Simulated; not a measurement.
Values are calculated unless marked as measured or tabulated.
Species: the sulfur ion S5+. Configuration: [Ne] 3s1 (the NIST ground configuration). Code: a radial shooting solver on a logarithmic mesh with Libxc functionals. Model: Dirac Kohn-Sham, LDA (Slater exchange, Perdew-Wang correlation), spin-unpolarised, spherical densities, finite nucleus; Fermi nuclear charge, rms radius 3.2611 fm.

Radial electron density D(r) = 4 pi r^2 rho(r):

```
   r/bohr * D(r) (the largest magnitude, 18.3, reaches the edge; | marks zero)
 0.007914 |    *
 0.009981 |      *
  0.01259 |          *
  0.01575 |              *
  0.01986 |                    *
  0.02504 |                            *
  0.03158 |                                    *
  0.03983 |                                            *
  0.05023 |                                                   *
  0.06335 |                                                      *
  0.07989 |                                                    *
   0.1007 |                                              *
   0.1271 |                                       *
   0.1602 |                                   *
   0.2021 |                                      *
   0.2528 |                                             *
   0.3188 |                                                   *
   0.4021 |                                                 *
   0.5071 |                                     *
   0.6395 |                     *
   0.8064 |         *
    1.017 |    *
    1.283 |  *
    1.617 | *
     2.04 |*
    2.572 *
    3.244 *
    4.091 *
```

D(r) has 2 maxima, at r = 0.0659, 0.340 bohr, and minima at 0.165 bohr, inside which lie 2.19 electrons.

Timing: the run behind this took 0.07 s on one thread (processor not recorded).
